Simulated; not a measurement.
The numbers below are computed, except where a source is named.
Q: Coherent X-ray form factor from a spherical all-electron density. Code: a radial shooting solver on a logarithmic mesh with Libxc functionals. Model: Dirac Kohn-Sham, LB94 model potential, spin-unpolarised, spherical densities, finite nucleus; Fermi nuclear charge, rms radius of each element as measured or else 0.836 A^(1/3) + 0.57 fm.

sin(theta)/lambda (1/angstrom)  f0 (electrons)
0.05                                    57.944
0.1                                     57.778
0.15                                    57.503
0.2                                     57.120
0.25                                    56.634
0.3                                     56.047
0.4                                     54.593
0.5                                     52.805
0.6                                     50.734
0.8                                     45.990
1                                       40.849
1.25                                    34.539
1.5                                     28.942
2                                       20.896

The species is in the configuration that NIST lists as its ground one. Which atom or ion scatters so?

A: The lawrencium ion Lr45+, [Kr] 4d10 4f12. Extrapolating in s^2 from the first two rows gives f0(0) = 58.0, near the electron count 58; among species with that count, the fall with angle is slower the higher Z, and the table is that of Z = 103; from so few rows the species is fixed only to a neighbour or two.

Run time: the calculation behind this took 0.16 s (wall time) on one thread (processor not recorded).
